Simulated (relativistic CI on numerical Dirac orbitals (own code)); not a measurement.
**Cm⁶³⁺: q coefficients and field-shift factors**

Calculated at this level of theory: Dirac-Coulomb-Breit CI, orbitals from a KLI potential per configuration, derivatives by finite differences, unscaled Slater integrals, QED left out (own radial code, finite nucleus).

Configurations in the expansion (outside the closed core [Ar] 3d10): 4s2 4p3, 4s2 4p2 4d, 4s 4p4, 4s2 4p 4d2, 4p5, 4s2 4p2 4f, 4s 4p3 4d, 4s2 4p 4f2. Levels of other configurations are missing.

With x = (α/α₀)² − 1 an excitation energy changes as ω = ω₀ + qx; K = 2q/ω₀ is the relative enhancement. Terms are leading LS components, so labels can repeat. The field-shift factor is F = δν/δ⟨r²⟩ for the transition from the lowest level.

Lowest level 4s2 4p3 2P°_3/2.

```csv
Level,ω₀ (cm⁻¹),q (cm⁻¹),K,F (GHz/fm²)
4s2 4p2 4d 2D_3/2,1926035,130500,0.135,103
4s2 4p2 4d 2D_5/2,2653310,815300,0.615,124
4s2 4p3 4S°_3/2,3078742,4.544e+06,2.95,-2890
4s2 4p3 2D°_5/2,3140890,4.535e+06,2.89,-2890
4s2 4p3 2P°_1/2,3223764,4.543e+06,2.82,-2880
4s 4p4 4P_5/2,4432742,4.916e+06,2.22,-21000
4s 4p4 2S_1/2,4624566,4.922e+06,2.13,-20500
4s 4p4 2P_3/2,4640085,4.895e+06,2.11,-19400
4s2 4p2 4f 2F°_5/2,4721080,833500,0.353,165
4s2 4p2 4f 2F°_7/2,4941250,1.017e+06,0.412,232
4s2 4p2 4d 4F_5/2,4995296,4.668e+06,1.87,-2770
4s2 4p2 4d 4D_1/2,5006000,4.674e+06,1.87,-2810
4s2 4p2 4d 4F_3/2,5008257,4.679e+06,1.87,-3090
```

At this charge energies of transitions that change n are usually good to better than 1 %, and those within a shell (Δn = 0) to a few per cent.
